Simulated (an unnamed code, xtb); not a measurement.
One start relaxed at several levels (xtb for GFN2-xTB, else the unnamed code in def2-TZVPD; correlated levels with the program's default frozen cores; the unnamed code runs restricted): [AlH2Cl2]−, start shape: square pyramidal with the centre at the apex.

```xyz
5

Al     0.0648     0.5151     0.3716
H     -0.1978     1.0889    -0.9577
H     -1.3938     0.3375     0.2921
Cl    -0.1139    -1.5220     1.0638
Cl     1.6408    -0.4196    -0.7699
```
Charge -1, spin multiplicity 1.

MP2 started from a stationary point reached with PBE/def2-TZVPD. The start has about Cs symmetry, which a relaxation tends to keep; saddle points are then followed down their imaginary modes, and whether a run stops on one can hang on numerical noise. Bonds are judged by distance (1.2 times the sum of covalent radii, 1.32 for bridging hydrogen, 1.5 where pieces are held stiffly; atoms across a flat four-ring of two O, N, S or halogen bridges, and doubly bridged s-block atoms, are not joined).

```json
[
 {"level": "GFN2-xTB", "first stationary point": "first-order saddle, 481i cm⁻¹", "lowering from it (kcal/mol)": "31.0", "final structure": "same bonds, tetrahedral", "point group": "C2v", "Al–Cl bonds (Å)": "2.102 to 2.103", "Al–H bonds (Å)": "1.586", "lowest mode (cm⁻¹)": "133", "rough cost (core-s, shared machine)": "-"},
 {"level": "PBE", "first stationary point": "first-order saddle, 543i cm⁻¹", "lowering from it (kcal/mol)": "38.6", "final structure": "same bonds, tetrahedral", "point group": "C2v", "Al–Cl bonds (Å)": "2.226", "Al–H bonds (Å)": "1.620", "lowest mode (cm⁻¹)": "135", "rough cost (core-s, shared machine)": "100"},
 {"level": "PBE0", "first stationary point": "first-order saddle, 562i cm⁻¹", "lowering from it (kcal/mol)": "40.7", "final structure": "same bonds, tetrahedral", "point group": "C2v", "Al–Cl bonds (Å)": "2.209", "Al–H bonds (Å)": "1.611", "lowest mode (cm⁻¹)": "140", "rough cost (core-s, shared machine)": "200"},
 {"level": "MP2", "first stationary point": "first-order saddle, 578i cm⁻¹", "lowering from it (kcal/mol)": "42.4", "final structure": "same bonds, tetrahedral", "point group": "C2v", "Al–Cl bonds (Å)": "___", "Al–H bonds (Å)": "___", "lowest mode (cm⁻¹)": "___", "rough cost (core-s, shared machine)": "300 (from a pre-relaxed start)"}
]
```

Estimate the withheld MP2 entries.


- MP2, Al–Cl bonds (Å): 2.214
- MP2, Al–H bonds (Å): 1.605
- MP2, lowest mode (cm⁻¹): 142
